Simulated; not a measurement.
Values are calculated unless marked as measured or tabulated.
Problem. The livermorium ion Lv28+ is in [Hg] 5f(5/2: 6, 7/2: 2). Level of theory: Dirac Kohn-Sham, BLYP, spin-unpolarised, spherical densities, finite nucleus; Fermi nuclear charge, rms radius of each element as measured or else 0.836 A^(1/3) + 0.57 fm (a radial shooting solver on a logarithmic mesh with Libxc functionals). Sub-shells are occupied by j as written (lower j first in brackets). One electron is removed from 5f7/2, 6s1/2, 5f5/2, 5d5/2 in turn, with full relaxation. Which removal costs least, and what does each cost?

Solution. 5f7/2 792.61 eV; 5f5/2 803.75 eV; 6s1/2 815.18 eV; 5d5/2 1017.8 eV. The 5f7/2 electron leaves first.

Run times: 5 timed runs behind this took 0.16 s of wall time each, on one thread (processor not recorded).
